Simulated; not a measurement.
Nudged elastic band run: C5H15Al

input.yaml

```yaml
crystal:
  periodic: [false, false, false]
  atoms:
    - { symbol: Al, position_ang: [-0.063369, 0.319166, 0.115931] }
    - { symbol: C, position_ang: [-0.159328, 0.609248, 2.076765] }
    - { symbol: H, position_ang: [-1.081134, 0.202265, 2.52891] }
    - { symbol: H, position_ang: [0.703065, 0.171761, 2.611533] }
    - { symbol: H, position_ang: [-0.147257, 1.692618, 2.30744] }
    - { symbol: C, position_ang: [1.689484, 0.359246, -0.83097] }
    - { symbol: H, position_ang: [1.730892, -0.505874, -1.525607] }
    - { symbol: H, position_ang: [1.683445, 1.241266, -1.507267] }
    - { symbol: C, position_ang: [2.954976, 0.390433, 0.048782] }
    - { symbol: H, position_ang: [3.885468, 0.428138, -0.549281] }
    - { symbol: H, position_ang: [2.96524, 1.269332, 0.719249] }
    - { symbol: H, position_ang: [3.024794, -0.502741, 0.696982] }
    - { symbol: C, position_ang: [-1.746764, 0.120159, -0.931614] }
    - { symbol: H, position_ang: [-2.382365, -0.638881, -0.430976] }
    - { symbol: H, position_ang: [-2.319734, 1.065066, -0.818243] }
    - { symbol: C, position_ang: [-1.601165, -0.21933, -2.427831] }
    - { symbol: H, position_ang: [-2.577855, -0.287705, -2.943822] }
    - { symbol: H, position_ang: [-1.005246, 0.541046, -2.963956] }
    - { symbol: H, position_ang: [-1.089137, -1.186891, -2.579646] }
    - { symbol: H, position_ang: [0.245499, -2.597223, 0.298081] }
    - { symbol: H, position_ang: [0.183591, -2.387999, 1.01844] }
basis:
  gaussian: { orbitals: "6-31G*" }
hamiltonian:
  xc: pbe
neb:
  order_check: false
  images: 2
  f_tol: 0.03
  max_iterations: 60
  climbing: false
  final_atoms:
    - { symbol: Al, position_ang: [0.26279988, -0.95821879, -0.50090313] }
    - { symbol: C, position_ang: [-0.18088091, -0.3756069, 2.47344053] }
    - { symbol: H, position_ang: [-1.1579308, 0.12520296, 2.41317549] }
    - { symbol: H, position_ang: [0.1234108, -0.48386443, 3.52581018] }
    - { symbol: H, position_ang: [0.5804435, 0.23439919, 1.95765229] }
    - { symbol: C, position_ang: [2.14743618, -0.32669636, -0.57706627] }
    - { symbol: H, position_ang: [2.73992551, -0.87133871, 0.18526588] }
    - { symbol: H, position_ang: [2.55469041, -0.69077642, -1.54523572] }
    - { symbol: C, position_ang: [2.38948728, 1.1907199, -0.45896364] }
    - { symbol: H, position_ang: [3.45750908, 1.45657595, -0.5731631] }
    - { symbol: H, position_ang: [1.82898413, 1.75588816, -1.22539847] }
    - { symbol: H, position_ang: [2.06619111, 1.58320849, 0.52336254] }
    - { symbol: C, position_ang: [-1.29081535, 0.19472548, -0.96598727] }
    - { symbol: H, position_ang: [-2.14995424, -0.06374381, -0.31685505] }
    - { symbol: H, position_ang: [-1.06396825, 1.25861386, -0.76253139] }
    - { symbol: C, position_ang: [-1.70771666, 0.02947753, -2.44657966] }
    - { symbol: H, position_ang: [-2.59022763, 0.6459527, -2.70261977] }
    - { symbol: H, position_ang: [-0.90012605, 0.32922167, -3.13981072] }
    - { symbol: H, position_ang: [-1.96958719, -1.01738107, -2.68668386] }
    - { symbol: H, position_ang: [0.00946787, -2.54467559, -0.30209232] }
    - { symbol: H, position_ang: [-0.25603867, -1.38858379, 2.03808348] }
  initial_path:
    images:
      - { positions_ang: [[-0.063369, 0.319166, 0.115931], [-0.159328, 0.609248, 2.076765], [-1.081134, 0.202265, 2.52891], [0.703065, 0.171761, 2.611533], [-0.147257, 1.692618, 2.30744], [1.689484, 0.359246, -0.83097], [1.730892, -0.505874, -1.525607], [1.683445, 1.241266, -1.507267], [2.954976, 0.390433, 0.048782], [3.885468, 0.428138, -0.549281], [2.96524, 1.269332, 0.719249], [3.024794, -0.502741, 0.696982], [-1.746764, 0.120159, -0.931614], [-2.382365, -0.638881, -0.430976], [-2.319734, 1.065066, -0.818243], [-1.601165, -0.21933, -2.427831], [-2.577855, -0.287705, -2.943822], [-1.005246, 0.541046, -2.963956], [-1.089137, -1.186891, -2.579646], [0.245499, -2.597223, 0.298081], [0.183591, -2.387999, 1.01844]] }
      - { positions_ang: [[-0.02209987, 0.11295816, 0.03767187], [-0.06326672, 0.25381844, 2.23729188], [-1.04096779, -0.07242836, 2.63657548], [0.72836014, -0.36523868, 2.67916598], [0.10262849, 1.29991554, 2.54268161], [1.70330278, 0.09324092, -0.9271868], [1.92858367, -0.89826714, -1.25090452], [1.61849135, 0.70828854, -1.81415961], [2.83066347, 0.60124462, -0.10339889], [3.75127789, 0.19849338, -0.25318226], [2.99633105, 1.53067449, -0.22079992], [2.59729936, 0.44634125, 0.79182168], [-1.71655433, 0.04219646, -0.97505941], [-2.31067975, -0.82178057, -0.64013099], [-2.30402356, 0.95423396, -0.75299381], [-1.47740534, -0.05533288, -2.46893676], [-2.4142741, -0.26745885, -3.01251376], [-1.06943958, 0.87886732, -2.84839378], [-0.76547676, -0.85789152, -2.67495397], [-0.09513909, -2.01143795, 0.52142773], [-0.08451133, -1.68733714, 1.40887825]] }
      - { positions_ang: [[0.08662309, -0.31283677, -0.16793951], [-0.07045102, -0.07446652, 2.36951706], [-1.06656672, -0.09811571, 2.59799731], [0.53514208, -0.58378049, 2.98392504], [0.34519532, 0.8138426, 2.4260857], [1.85595351, -0.13540653, -0.84255223], [2.26492817, -1.02008871, -0.68061356], [1.90890649, 0.0642744, -1.82681585], [2.64216723, 0.86800692, -0.27264744], [3.60862492, 0.54130603, -0.26114296], [2.6175791, 1.69285988, -0.86901575], [2.27776507, 1.14165775, 0.73394853], [-1.56457145, 0.06705196, -0.98651716], [-2.23320949, -0.63006818, -0.60209068], [-1.88543498, 1.01874992, -0.73442328], [-1.51292256, 0.02760297, -2.47518631], [-2.41839831, 0.04376038, -2.93211302], [-1.03439959, 0.80825921, -2.90701202], [-1.05896016, -0.80138821, -2.71063325], [-0.17381613, -1.99392215, 0.32136996], [-0.23105455, -1.35419874, 1.74875942]] }
      - { positions_ang: [[0.26279988, -0.95821879, -0.50090313], [-0.18088091, -0.3756069, 2.47344053], [-1.1579308, 0.12520296, 2.41317549], [0.1234108, -0.48386443, 3.52581018], [0.5804435, 0.23439919, 1.95765229], [2.14743618, -0.32669636, -0.57706627], [2.73992551, -0.87133871, 0.18526588], [2.55469041, -0.69077642, -1.54523572], [2.38948728, 1.1907199, -0.45896364], [3.45750908, 1.45657595, -0.5731631], [1.82898413, 1.75588816, -1.22539847], [2.06619111, 1.58320849, 0.52336254], [-1.29081535, 0.19472548, -0.96598727], [-2.14995424, -0.06374381, -0.31685505], [-1.06396825, 1.25861386, -0.76253139], [-1.70771666, 0.02947753, -2.44657966], [-2.59022763, 0.6459527, -2.70261977], [-0.90012605, 0.32922167, -3.13981072], [-1.96958719, -1.01738107, -2.68668386], [0.00946787, -2.54467559, -0.30209232], [-0.25603867, -1.38858379, 2.03808348]] }
```

Command:

```bash
$ dft run input.yaml --threads 4 --pin off --max-ram 5120MiB --backend cpu --events-out ev --progress --plain --runs-dir out
```

Output, in part (warnings, iteration lines, the closing report on the highest movable image, with atoms numbered from 0):

```
NEB end point (image 0): max|allowed force component| = 2.378e-2 eV/Å (the criterion of neb.relax_end_points is 1.000e-2)
NEB end point (image 3): max|allowed force component| = 1.240e-2 eV/Å (the criterion of neb.relax_end_points is 1.000e-2)
NEB iter   1: max|band force component| = 8.516e0 eV/Å  barrier→ = 5.2258 eV  barrier← = 5.6071 eV  Δτ_max = 0.2000 Å  (117 SCF iters)
NEB iter   2: max|band force component| = 2.833e0 eV/Å  barrier→ = 1.2071 eV  barrier← = 1.5884 eV  Δτ_max = 0.2000 Å  (67 SCF iters)
NEB iter   3: max|band force component| = 1.176e0 eV/Å  barrier→ = 0.1580 eV  barrier← = 0.5393 eV  Δτ_max = 0.2000 Å  (61 SCF iters)
NEB iter   4: max|band force component| = 4.103e-1 eV/Å  barrier→ = 0.0748 eV  barrier← = 0.4561 eV  Δτ_max = 0.2000 Å  (55 SCF iters)
NEB iter   5: max|band force component| = 1.990e-1 eV/Å  barrier→ = 0.0392 eV  barrier← = 0.4205 eV  Δτ_max = 0.2000 Å  (54 SCF iters)
NEB iter   6: max|band force component| = 4.088e-1 eV/Å  barrier→ = 0.0424 eV  barrier← = 0.4237 eV  Δτ_max = 0.0999 Å  (54 SCF iters)
NEB iter   7: max|band force component| = 9.375e-2 eV/Å  barrier→ = 0.0202 eV  barrier← = 0.4015 eV  Δτ_max = 0.1331 Å  (56 SCF iters)
NEB iter   8: max|band force component| = 6.209e-2 eV/Å  barrier→ = 0.0169 eV  barrier← = 0.3982 eV  Δτ_max = 0.0748 Å  (55 SCF iters)
NEB iter   9: max|band force component| = 4.748e-2 eV/Å  barrier→ = 0.0158 eV  barrier← = 0.3971 eV  Δτ_max = 0.0594 Å  (56 SCF iters)
NEB iter  10: max|band force component| = 3.692e-2 eV/Å  barrier→ = 0.0156 eV  barrier← = 0.3969 eV  Δτ_max = 0.0423 Å  (57 SCF iters)
NEB iter  11: max|band force component| = 5.200e-2 eV/Å  barrier→ = 0.0161 eV  barrier← = 0.3974 eV  Δτ_max = 0.0186 Å  (56 SCF iters)
NEB iter  12: max|band force component| = 1.034e-2 eV/Å  barrier→ = 0.0157 eV  barrier← = 0.3970 eV  Δτ_max = 0.0000 Å  (121 SCF iters)
Total energy: -12013.81722954 eV, -441.4996399278 hartree
Atom 0 at     0.009968     0.139626     0.140501 Å, force    -0.001128     0.010739     0.001228 eV/Å
Atom 1 at    -0.101321     0.398745     2.105099 Å, force     0.000487    -0.006814     0.000400 eV/Å
Atom 2 at    -1.073115     0.081807     2.523735 Å, force     0.000495     0.000976     0.000195 eV/Å
Atom 3 at     0.693858    -0.140807     2.650848 Å, force    -0.000309     0.001609     0.001215 eV/Å
Atom 4 at     0.017939     1.468967     2.363747 Å, force     0.000750     0.002248    -0.001858 eV/Å
Atom 5 at     1.795605    -0.070889    -0.721470 Å, force    -0.004518    -0.000304    -0.002292 eV/Å
Atom 6 at     2.105402    -1.129239    -0.587868 Å, force     0.001151    -0.001123    -0.002197 eV/Å
Atom 7 at     1.703851     0.060534    -1.816989 Å, force     0.000419     0.001519     0.001281 eV/Å
Atom 8 at     2.905473     0.848937    -0.169905 Å, force     0.003701     0.002514     0.001277 eV/Å
Atom 9 at     3.891834     0.639848    -0.626225 Å, force    -0.001711    -0.000630     0.000062 eV/Å
Atom 10 at     2.686453     1.915356    -0.361558 Å, force    -0.000022    -0.001232     0.003286 eV/Å
Atom 11 at     3.025067     0.738856     0.923034 Å, force    -0.000761    -0.003774     0.000036 eV/Å
Atom 12 at    -1.667545     0.145626    -0.935527 Å, force     0.000697    -0.005014     0.000731 eV/Å
Atom 13 at    -2.280305    -0.720037    -0.606827 Å, force    -0.001145     0.000585    -0.000812 eV/Å
Atom 14 at    -2.266002     1.027995    -0.627176 Å, force     0.002198     0.000094     0.000454 eV/Å
Atom 15 at    -1.515670     0.124676    -2.468522 Å, force    -0.001622     0.000047    -0.001497 eV/Å
Atom 16 at    -2.491590     0.116992    -2.990379 Å, force    -0.000033    -0.000389    -0.000069 eV/Å
Atom 17 at    -0.961327     1.006883    -2.836299 Å, force     0.000642    -0.001824    -0.000675 eV/Å
Atom 18 at    -0.958352    -0.764997    -2.812801 Å, force    -0.001005    -0.001546     0.000542 eV/Å
Atom 19 at    -0.331214    -3.052435     0.539352 Å, force     0.001253    -0.001130    -0.005507 eV/Å
Atom 20 at    -0.295910    -2.753343     1.228130 Å, force     0.000461     0.003447     0.004200 eV/Å
Dipole moment:    -0.018611    -0.051151     0.032499 e Å
```

The run converged. No image climbed, so the highest image needn't sit at the top of the path. A band with more images between the same ends climbed to 0.97 eV, so this one has probably stepped over the top. So few images can step over the top or miss a turn of the path. The orbitals stay closed-shell, which can raise the energy where a bond breaks towards radicals; this wasn't checked here.

Final band (atoms are numbered from 1 in the order of the input):

| image | path coordinate (Å) | energy (kJ/mol) | Al1–C2 (Å) | H20–H21 (Å) | Al1–H20 (Å) |
| --- | --- | --- | --- | --- | --- |
| 0 | 0.00 | 0.0 | 1.98 | 0.75 | 2.94 |
| 1 | 2.97 | 1.5 | 1.98 | 0.75 | 3.23 |
| 2 | 5.94 | -28.2 | 2.90 | 2.30 | 1.63 |
| 3 | 8.92 | -36.8 | 3.06 | 2.62 | 1.62 |

Time of the run: 53 s on 4 threads of Arm Neoverse V2, on a shared host, peak memory 0.2 GiB.
